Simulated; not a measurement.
`CC(C)(C)[CH2][In]([Cl])[Cl]` + `C[Si](C)(C)[CH2][Ga]([Cl])[Cl]` → `C[Si](C)(C)[CH2][In]([Cl])[Cl]` + `CC(C)(C)[CH2][Ga]([Cl])[Cl]`  (redistribution)

Isolated molecules relaxed with PBE0-D4/def2-TZVP; ΔE leaves out vibrations. CCSD(T)/CBS is the MP2 limit (def2-TZVPP, def2-QZVPP) plus CCSD(T) − MP2 in def2-TZVPP, frozen cores. Functionals use def2-TZVPP. Elements past krypton have def2 core potentials. For Ga, In outer-core shells are correlated without core-valence functions, which leaves a few kJ/mol of doubt a bond. Scalar relativity is left out up to krypton. Each species was taken in one conformer, which may not be the lowest.

`CC(C)(C)[CH2][In]([Cl])[Cl]`:

Z-matrix (Å, degrees):
```
C
C 1 1.531
H 1 1.093 2 110.7
H 1 1.093 2 111.1 3 119.9
H 1 1.093 2 111.1 3 -119.9
C 2 1.526 1 109.2 3 60.0
C 2 1.526 1 109.2 3 -60.0
C 2 1.527 1 107.8 3 -180.0
H 6 1.094 2 111.1 1 61.8
H 6 1.093 2 110.8 1 -57.9
H 6 1.095 2 111.5 1 -177.2
H 7 1.093 2 110.8 1 57.8
H 7 1.094 2 111.1 1 -61.9
H 7 1.095 2 111.5 1 177.1
In 8 2.145 2 115.8 1 179.6
H 8 1.094 2 111.5 1 -60.1
H 8 1.094 2 111.6 1 59.4
Cl 15 2.330 8 122.4 2 -178.3
Cl 15 2.331 8 127.7 2 1.7
```

`C[Si](C)(C)[CH2][Ga]([Cl])[Cl]`:

Cartesian coordinates in Å:
```
C 1.703 0.492 -1.492
Si 0.462 0.051 -0.161
C 0.146 1.540 0.935
C 1.087 -1.379 0.870
C -1.164 -0.457 -0.976
Ga -2.616 -0.456 0.302
Cl -4.050 1.126 0.448
Cl -2.873 -1.982 1.784
H 2.663 0.772 -1.051
H 1.876 -0.353 -2.163
H 1.353 1.334 -2.095
H -0.505 1.295 1.781
H -0.327 2.355 0.379
H 1.081 1.921 1.352
H 2.011 -1.109 1.388
H 1.297 -2.252 0.247
H 0.355 -1.679 1.625
H -1.429 0.241 -1.774
H -1.070 -1.460 -1.401
```

`C[Si](C)(C)[CH2][In]([Cl])[Cl]`:

```xyz
19

C     0.530    0.938    2.105
Si    0.007    0.069    0.532
C    -1.572    0.841   -0.127
C    -0.258   -1.756    0.840
C     1.356    0.270   -0.768
In    0.610   -0.203   -2.698
Cl    0.441    1.284   -4.477
Cl   -0.272   -2.286   -3.259
H     0.681    2.008    1.935
H    -0.230    0.827    2.882
H     1.466    0.525    2.491
H    -1.976    0.282   -0.979
H    -2.352    0.847    0.639
H    -1.415    1.876   -0.444
H     0.647   -2.224    1.237
H    -0.531   -2.282   -0.078
H    -1.060   -1.914    1.566
H     1.729    1.295   -0.827
H     2.200   -0.396   -0.570
```

`CC(C)(C)[CH2][Ga]([Cl])[Cl]`:

Cartesian coordinates in Å:
```
C 1.513 0.123 -0.562
C 0.054 -0.278 -0.366
C -0.056 -1.266 0.793
C -0.462 -0.940 -1.643
C -0.807 0.959 -0.077
Ga -0.540 1.743 1.699
Cl 1.323 2.406 2.529
Cl -2.183 2.039 3.045
H 2.126 -0.755 -0.781
H 1.617 0.820 -1.398
H 1.925 0.604 0.329
H -1.098 -1.528 0.996
H 0.378 -0.853 1.713
H 0.488 -2.190 0.578
H -1.500 -1.264 -1.527
H -0.417 -0.247 -2.487
H 0.139 -1.818 -1.896
H -0.630 1.738 -0.827
H -1.871 0.707 -0.118
```

```csv
level,ΔE (kJ/mol)
r2SCANh-D4,5.5
r2SCAN0-D4,5.4
r2SCAN,5.6
BHLYP,4.6
LC-ωPBE,4.8
HF/def2-SVP,3.9
CCSD(T)/def2-SVP,4.1
SCS-MP2/def2-TZVPP,5.2
```

(1) What does CCSD(T)/CBS give? (Best estimate.)

Largest T1 diagnostic among the species: 0.011.

Answers

(1) Computed: +3.5 kJ/mol. The listed levels differ from it by 2.0, 1.9, 2.1, 1.1, 1.3, 0.4, 0.6, 1.7 kJ/mol.

Leaving LDA and LC-ωPBE aside and taking each functional with its dispersion term where it has one, the values, not all of them listed here, spread over 1.1 kJ/mol, from ωB97X-V to BLYP-D4.

CCSD(T)/CBS has its own doubt, a few kJ/mol and more with outer-core shells, so smaller differences from it don't rank the levels.

Wall-clock times of runs on species here (19 atoms): LC-wPBE/def2-TZVPP single point (4 runs), 2.8 to 6.5 s each; BLYP-D4/def2-TZVPP single point (4 runs), 3.2 to 6 s each; r2SCANh-D4/def2-TZVPP single point (4 runs), 3.4 to 14 s each; wB97X-V/def2-TZVPP single point (4 runs), 3.5 to 6 s each; MP2/def2-QZVPP single point (4 runs), 9.5 to 16 s each; PBE0-D4/def2-TZVP relaxation (4 runs), 47 to 99 s each. They ran on one NVIDIA H100 GPU, with 4 threads of AMD EPYC 7R13. The hosts and some GPUs were shared with other jobs. The program was a development build.
